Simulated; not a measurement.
Exchange energies: the exact (Fock) value of the Kohn-Sham orbitals and density-functional approximations, as 100 (|E| - |E exact|)/|E exact|, negative where the magnitude is too small. Species: Cr [Ar] 3d5 4s1; Ge4+ [Ar] 3d10. All-electron calculation, non-relativistic Kohn-Sham, PBE, spin-polarised, spherical densities, point nucleus. Program: a radial shooting solver on a logarithmic mesh with Libxc functionals. Every spin shell is full or empty, so the densities are truly spherical. Functionals are evaluated on that one density, not self-consistently.

functional	Cr	Ge4+
exact (hartree)	-47.6304	-76.3357
LDA	-6.43	-5.80
B88	+0.34	+0.14
PBE	-0.17	-0.36
PBEsol	-2.71	-2.58
revPBE	+0.11	-0.13
PW86	+0.61	+0.15
OPTX	+0.69	+0.89
B86b	+0.39	+0.13
G96	+0.51	+0.39
EV93	+0.81	+0.24
APBE	+0.83	+0.51
TPSS	+0.38	+0.03
SCAN	+0.51	+0.28
r2SCAN	+0.23	+0.03
Tao-Mo	-0.12	-0.57

Time and hardware: of two timed runs behind this, the shorter took 0.23 s of wall time and the longer 0.25 s, on one thread (processor not recorded).
